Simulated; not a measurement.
`C#C[SiH2]S` → `C#CS` + `[SiH2]` at 500 K and 1 bar (silylene formation by 1,1-elimination).

Program: an electronic-structure code. Geometries: PBE0-D4/def2-TZVP. ΔE: electronic, gas phase. CCSD(T)/CBS is the MP2 limit (def2-TZVPP, def2-QZVPP) plus CCSD(T) − MP2 in def2-TZVPP, frozen cores. This one scheme is used for every species. Each species was taken in one conformer, which may not be the lowest.

```
     species  CCSD(T)/CBS energy (Eh)  H − E (kJ/mol)  S (J/(mol·K))
`C#C[SiH2]S`               -765.33192           160.8          380.6
      `C#CS`               -475.00020            98.3          297.2
    `[SiH2]`               -290.19011            48.0          226.5
```

H − E and S are ideal-gas, rigid-rotor, harmonic terms from PBE0-D4/def2-TZVP, for one conformer and one mirror image of each species. 1 Eh = 2625.50 kJ/mol, R = 8.31446 J/(mol·K).

Q: By hand: ΔE, ΔH, ΔS and ΔG.

A: ΔE = (-475.00020) + (-290.19011) − (-765.33192) = 0.14161 Eh = 371.8 kJ/mol. Δ(H − E) = 98.3 + 48.0 − 160.8 = -14.5, so ΔH = 357.3 kJ/mol. ΔS = 297.2 + 226.5 − 380.6 = 143.1 J/(mol·K). ΔG = 357.3 − 500 × (143.1)/1000 = 285.8 kJ/mol.

Q: By hand: the equilibrium constant, and the temperature at which ΔG would vanish if ΔH and ΔS stayed fixed.

A: log₁₀ K = −ΔG/(RT ln 10) = -29.9. ΔG = 0 at ΔH/ΔS = 2497 K.

The number of gas molecules changes by +1, which sets the sign of ΔS. A doubt of 5 kJ/mol in ΔE shifts log₁₀ K by 0.5 here. Other conformers and mirror images would add mixing entropy, several J/(mol·K) or more a flexible species. These are equilibria of isolated gas molecules and say nothing of rates. Largest T1 diagnostic: 0.014 (customary marks: 0.02 for closed shells, 0.045 for open ones).

Wall-clock times of runs on species here (3 to 8 atoms): PBE0-D4/def2-TZVPP single point (3 runs), 0.25 to 3.2 s each; CCSD(T)/def2-TZVPP single point (3 runs), 0.35 to 66 s each; PBE0-D4/def2-TZVP relaxation (3 runs), 1.3 to 22 s each; MP2/def2-QZVPP single point, 24 s; PBE0-D4/def2-TZVP vibrational analysis (3 runs), 0.9 s to 2 min each; CCSD(T)/def2-QZVPP single point (2 runs), 2.1 s to 2.2 min each. They ran on 2 threads of Arm Neoverse V1 (where recorded). Some hosts were shared, so the times are rough. The program was a development build.
